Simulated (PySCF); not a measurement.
# Successive ionisation energies of protactinium

Calculated with PySCF 2.14, two-component X2C-1e (Gaussian nucleus, no Breit or QED terms), each ion in its own even-tempered basis; GMP2 freezes the deep shells of the larger ions and drops the highest virtual spinors; eV.

```tsv
ion	configuration	GHF (spin-free)	GHF (screened spin-orbit)	GMP2 (screened spin-orbit)	NIST	kind
Pa⁸¹⁺	[Ne]	25670.2	24689.7	24691.4	24660 ± 160	theoretical
Pa⁸²⁺	[He] 2s2 2p5	26092.9	25109.8	25111.5	25080 ± 170	theoretical
Pa⁸³⁺	[He] 2s2 2p4	26518.7	25568.1	25568.8	25540 ± 190	theoretical
Pa⁸⁴⁺	[He] 2s2 2p3	27083.4	25995.3	25995.9	25970 ± 200	theoretical
Pa⁸⁵⁺	[He] 2s2 2p2	27516.9	30289.4	30291.5	30230 ± 220	theoretical
Pa⁸⁶⁺	[He] 2s2 2p1	27953.7	30836.5	30833.5	30800 ± 240	theoretical
Pa⁸⁷⁺	[He] 2s2	31575.6	31575.6	31582.4	31520 ± 250	theoretical
Pa⁸⁸⁺	[He] 2s1	32027.3	32027.3	32027.6	31971.6 ± 0.6	theoretical
Pa⁸⁹⁺	1s2	126694.5	126694.5	126697.1	126304.8 ± 0.7	theoretical
Pa⁹⁰⁺	1s1	128763.4	128763.4	128763.4	128507 ± 3	theoretical
```

Q: Where is the largest relative jump?

A: From Pa⁸⁸⁺ to Pa⁸⁹⁺: 32027.6 to 126697.1 eV, where the electron removed from 1s2 comes from a deeper shell or subshell.
